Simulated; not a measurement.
Values are calculated unless marked as measured or tabulated.
All-electron atom: S in [Ne] 3s2 3p4.

Level of theory: Dirac Kohn-Sham, LDA (Slater exchange, VWN5 correlation), spin-unpolarised, spherical densities, point nucleus; open shells fill j = l - 1/2 first (a radial shooting solver on a logarithmic mesh with Libxc functionals).

Energy parts (Ry):
| part | energy |
|---|---|
| total | -795.68110 |
| kinetic | 798.53161 |
| electron-nucleus | -1900.08561 |
| Hartree | 354.31908 |
| exchange-correlation | -48.44618 |

Orbitals (lengths in bohr, moments of r in powers of bohr; <r^-3> diverges for s and p1/2):
orbital,occ.,eigenvalue (Ry),<r>,<1/r>,<r^-3>,<r^2>
1s1/2,2,-176.1714,0.09715,15.62,-,0.01270
2s1/2,2,-15.48962,0.4809,3.057,-,0.2755
2p1/2,2,-11.56176,0.4419,2.970,-,0.2445
2p3/2,4,-11.46915,0.4442,2.950,80.51,0.2469
3s1/2,2,-1.26930,1.694,0.8180,-,3.347
3p1/2,2,-0.52589,2.066,0.6660,-,5.152
3p3/2,2,-0.51957,2.076,0.6622,5.543,5.204

The highest occupied level is 3p3/2 at -7.069 eV. For comparison, the ionisation energy in NIST's Atomic Spectra Database is 10.360 eV (measured). In exact Kohn-Sham theory the highest level is minus the ionisation energy, but local and semilocal functionals leave it too shallow, through self-interaction and a potential that decays too fast; potentials with the right tail come closer. The density falls to 0.001 e/bohr^3 at r = 4.09 bohr.

Beside tabulated values, note that spin-unpolarised runs miss the spin-polarisation part of the exchange energy of open shells.

Timing: the run behind this took 0.07 s (wall time) on one thread (processor not recorded).
